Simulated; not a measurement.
Question: Charge is removed step by step from the 3d up level of Sc+, starting from [Ar] 3d(up 1, down 0) 4s1. All-electron calculation, scalar-relativistic Kohn-Sham, r2SCAN, spin-polarised, spherical densities, finite nucleus; open shells are filled with parallel spins first; meta-GGA in the generalised Kohn-Sham scheme; Fermi nuclear charge, rms radius 3.5459 fm. Program: a radial shooting solver on a logarithmic mesh with Libxc functionals. At the starting occupation the eigenvalue is -10.226 eV. Estimate the energy to remove one whole electron from this level, the eigenvalue at the end, and how far E(n) bends from a straight line.

Answer: Delta-SCF 16.106 eV; final eigenvalue -22.463 eV; the deviation from the straight line is -1.532 eV at 0.5 electron removed, the largest on the grid computed. Slater's transition state (half an electron removed) gives 15.986 eV. Integrating minus the eigenvalue over the occupation (Janak's theorem) gives 16.105 eV. In this scalar-relativistic scheme the density is built from large components alone, so the theorem holds only approximately. The mean slope of the eigenvalue, de/dn, is 12.2 eV per electron.

Timing: 11 timed runs behind this took 0.19 to 0.21 s of wall time each (median 0.2 s), on one thread (processor not recorded).
